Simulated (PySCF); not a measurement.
**How the electrostatic solvation energy scales with the dielectric constant**

System: tert-butyl cation, (CH$_{3}$)$_{3}$C$^{+}$ (C$_{4}$H$_{9}$, charge +1), singlet, at a GFN2-xTB geometry (a state made from the parent by changing its charge). Level: PBE0/6-31G* (PySCF). Sums are taken with unrounded values, so a last digit can differ.

IEF-PCM at a fixed geometry gives E(solvent) - E(gas) = -58.96 kcal/mol in water (ε = 78.3553). Other solvents: 2-propanol (ε = 19.264), n-hexane (ε = 1.8819).

Question: Estimate the other solvents by scaling with f(ε) = 1 - 1/ε (Born, for a charge).

Answer: f = 0.9872 for water; each estimate is -58.96 × f(ε)/0.9872.
| solvent | f(ε) | estimate (kcal/mol) | IEF-PCM run (kcal/mol) |
|---|---|---|---|
| 2-propanol | 0.9481 | -56.62 | -56.61 |
| n-hexane | 0.4686 | -27.99 | -27.89 |
A sphere with this energy has the Born radius q²f/(2|ΔE|) = 2.78 Å. Cavity and dispersion terms are in neither column.
